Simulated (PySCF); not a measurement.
A geometry optimisation on `CC(C)OC(C)(C)B(F)F`.

Method: PBE0-D3(BJ)/def2-SVP geometry optimisation, gas phase (PySCF 2.14.0). Start geometry: GFN2-xTB. A driver script takes a list of jobs; this job's settings line and coordinates (Å) are shown.

Command:
```bash
OMP_NUM_THREADS=1 python probes_run.py task.json out
```

Input:
```
{"job": {"xc": "PBE0", "basis": "def2-SVP", "d3": "d3bj", "grid": 1, "kind": "geom"}, "charge": 0, "multiplicity": 1}
C     -2.359260    -1.135867    -0.264457
C     -1.255021    -0.090675    -0.400542
C     -1.797333     1.317089    -0.141083
O     -0.255446    -0.428599     0.547575
C      1.103068    -0.062550     0.261728
C      1.729408    -1.129134    -0.661699
C      1.805365    -0.100404     1.627521
B      1.249658     1.396951    -0.412237
F      1.593851     2.475595     0.259856
F      1.134665     1.605487    -1.709685
H     -1.958869    -2.126166    -0.462520
H     -2.751763    -1.118976     0.748368
H     -3.162439    -0.928342    -0.965570
H     -0.840619    -0.134303    -1.418064
H     -0.998005     2.054501    -0.208040
H     -2.224702     1.366727     0.857493
H     -2.560086     1.569211    -0.872813
H      1.230116    -1.143197    -1.627348
H      1.626605    -2.107476    -0.199089
H      2.782702    -0.915926    -0.822520
H      2.869920     0.081240     1.512230
H      1.384442     0.657569     2.281603
H      1.648993    -1.075769     2.079371
```

Q: What does the run print?

A: 
```
step   0  E = -535.37419376  max force = 0.015946
step   1  E = -535.37551072  max force = 0.004206
step   2  E = -535.37614858  max force = 0.004135
step   3  E = -535.37679537  max force = 0.002245
step   4  E = -535.37713949  max force = 0.002049
step   5  E = -535.37734874  max force = 0.002114
step   6  E = -535.37753461  max force = 0.002152
step   7  E = -535.37756692  max force = 0.001655
step   8  E = -535.37761177  max force = 0.001050
step   9  E = -535.37766475  max force = 0.000761
step  10  E = -535.37767987  max force = 0.000975
step  11  E = -535.37768637  max force = 0.000713
step  12  E = -535.37768979  max force = 0.000225
optimisation converged
```

Energies in Eh; «max force» is the largest Cartesian gradient component in Eh/bohr.

Q: Give the first gradient maximum in eV/Å.

A: With 1 Eh/bohr = 51.422 eV/Å, 0.820 eV/Å.

Summary of the converged run: final energy -535.37769 Eh after 12 steps; dipole 1.07 D.

Q: Give the final coordinates.

A: 0.135 Å rms from the input after alignment:
```
atom  x, y, z in Å
C1    -2.0847   -1.4544   -0.1167
C2    -1.2545   -0.1949   -0.2683
C3    -2.0553    1.0662    0.0185
O4    -0.1659   -0.2954    0.6360
C5     1.1321    0.1039    0.1811
C6     1.6746   -0.9003   -0.8320
C7     1.9939    0.1222    1.4351
B8     1.0367    1.5706   -0.4329
F9     1.0884    2.6538    0.3221
F10    0.8873    1.7737   -1.7312
H11   -1.4833   -2.3417   -0.3615
H12   -2.4271   -1.5527    0.9249
H13   -2.9663   -1.4327   -0.7745
H14   -0.8771   -0.1467   -1.3072
H15   -1.4411    1.9746   -0.0815
H16   -2.4422    1.0389    1.0485
H17   -2.9048    1.1634   -0.6742
H18    1.0513   -0.9542   -1.7365
H19    1.7118   -1.9016   -0.3753
H20    2.6917   -0.6274   -1.1541
H21    3.0329    0.4017    1.2029
H22    1.5948    0.8354    2.1693
H23    1.9948   -0.8795    1.8915
```

Q: How long does this job take on Arm Neoverse V1, one thread, no GPU, on a shared host? And the peak memory of the process?

A: About 5.2 min, with 0.90 GiB resident at the peak, the Python interpreter and its libraries included.
Labels such as C1 count atoms from 1, the log's own numbers from 0.
